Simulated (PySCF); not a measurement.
Series: organo-tetrel cages (RE)4S6. Isolated molecules, 0 K electronic values unless said otherwise. Each species was relaxed from one start; no search for lower structures was made at this level. In the def2 sets, heavy atoms carry core potentials.

All values below come from PBE-D3(BJ)/def2-SVP run with PySCF. All candidates: neutral, multiplicity 1. Excitations are Tamm–Dancoff values on a coarser integration grid. The basis has no diffuse functions, so Rydberg states are missing or too high.

- HOMO–LUMO gap = 3.26 eV
- S1 excitation (TDA) = 3.31 eV
- dipole moment = 0.02 D

Task: Identify which member has these values.
A) (CH3Si)4S6
B) (C6H5Si)4S6
C) (CH3Sn)4S6

Result: C, (CH3Sn)4S6. The others give (CH3Si)4S6: 4.38 eV, 4.43 eV, 0.00 D; (C6H5Si)4S6: 3.87 eV, 3.89 eV, 0.03 D
